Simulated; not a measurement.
Task: These are the eigenvalues of the occupied orbitals of an atom or ion with whole-number occupations (hartree). Calculated with a radial shooting solver on a logarithmic mesh with Libxc functionals: scalar-relativistic Kohn-Sham, PBE, spin-unpolarised, spherical densities, point nucleus.

orbital  eigenvalue
1s        -5006.915
2s        -971.6709
2p        -789.2020
3s        -261.4083
3p        -211.5528
3d        -172.8281
4s        -79.86863
4p        -63.60985
4d        -48.84648
4f        -33.77390
5s        -29.14279
5p        -23.78634
5d        -18.49950
6s        -14.17530

Which element is it, and in what charge state? The configuration may be excited.

Result: Z = 98, californium, charge +19: Cf19+ in [Xe] 4f14 5d10 6s1. The list shows which subshells hold electrons but not how many an open one holds; the 1s level, -5006.9 hartree, gives Z - s = 100.1 by -(Z - s)^2/2, which with screening and relativity narrows Z to a few neighbours, and the depths of the outer levels then fix element, charge and occupations together.

Run time: the calculation behind this needed 0.17 s (wall time) on one thread (processor not recorded).
